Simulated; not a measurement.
BH4NOSi (`N[SiH]1BO1`). Charge 0, multiplicity 1.

```xyz
8

N     0.1408    1.4876    0.2993
Si   -0.4669    0.0113   -0.2643
B     0.0169   -1.7152    0.3305
O     0.6604   -1.2356   -0.7519
H     0.2003    2.3075   -0.2809
H     0.6610    1.5771    1.1549
H    -1.3648    0.3152   -1.3979
H     0.1524   -2.7479    0.9102
```

Task: List the harmonic frequencies (cm⁻¹, unscaled) at PBE0-D4/def2-TZVP. (An estimate is asked.)

Result: Computed: 240, 263, 312, 345, 552, 631, 699, 743, 792, 904, 937, 1023, 1321, 1579, 2260, 2665, 3618, 3719.

Task: Is this a minimum?

Result: Yes, all 18 modes are real.

Task: Give the ideal-gas thermochemistry at 298.15 K and 1 bar (rigid rotor, harmonic oscillator; point group C1, symmetry number 1).

Result: Zero-point energy 135.2 kJ/mol; H(298) − E = 151.7 kJ/mol; entropy 298.3 J/(mol·K), of which translation 162.4, rotation 102.1, vibration 33.8; G(298) − E = 62.8 kJ/mol.

Task: And at 400, 500, 600, 800 and 1000 K?

Result: 
| T (K) | H − E (kJ/mol) | S (J/mol/K) | G − E (kJ/mol) |
| --- | --- | --- | --- |
| 400 | 161.3 | 325.9 | 31.0 |
| 500 | 172.2 | 350.1 | -2.9 |
| 600 | 184.1 | 371.8 | -39.0 |
| 800 | 210.2 | 409.3 | -117.2 |
| 1000 | 238.6 | 440.8 | -202.3 |

Wall times of runs on this molecule (8 atoms): PBE0-D4/def2-TZVP relaxation, 22 s; PBE0-D4/def2-TZVP vibrational analysis, 73 s. They ran on 2 threads of AMD EPYC 7B13. The hosts were shared with other jobs. The program was a development build.
